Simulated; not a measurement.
Reaction (formal exchange of groups at a Zn–N bond): `B[N](C)[ZnH]` + `BC[SiH3]` → `B[CH]([SiH3])[ZnH]` + `BNC`

Isolated molecules relaxed with PBE0-D4/def2-TZVP; ΔE leaves out vibrations. CCSD(T)/CBS is the MP2 limit (def2-TZVPP, def2-QZVPP) plus CCSD(T) − MP2 in def2-TZVPP, frozen cores. DFT in def2-TZVPP. B3LYP here is the variant with VWN-RPA as its local correlation; programs differ in this. Scalar relativity is left out up to krypton.

```
         level  ΔE (kJ/mol)
      B3LYP-D4        -12.0
       ωB97X-V        -11.2
        r2SCAN        -12.0
          PBE0        -16.7
 HF/def2-TZVPP         -7.3
  HF/CBS(def2)         -5.8
 MP2/CBS(def2)        -14.2
CCSD/CBS(def2)        -12.6
```

Task: What does CCSD(T)/CBS give? (An estimate is asked.)

Result: The calculation gave: -13.7 kJ/mol. The listed levels differ from it by 1.7, 2.5, 1.7, -3.0, 6.4, 7.9, -0.5, 1.1 kJ/mol.

Largest T1 diagnostic among the species: 0.016.

In def2-TZVPP, CCSD(T) changes the Hartree–Fock value by −4.7 kJ/mol (the triples alone add −1.1 kJ/mol) and MP2 changes it by −5.1 kJ/mol.

CCSD(T)/CBS has its own doubt, a few kJ/mol, so smaller differences from it don't rank the levels.

Wall-clock times of runs on species here (9 to 11 atoms): PBE0-D4/def2-TZVPP single point (4 runs), 0.85 to 3.4 s each; PBE0-D4/def2-TZVP vibrational analysis (2 runs), 28 to 96 s each. They ran on 2 to 4 threads of various AMD EPYC and Arm Neoverse processors. The hosts were shared, and the program was a development build.
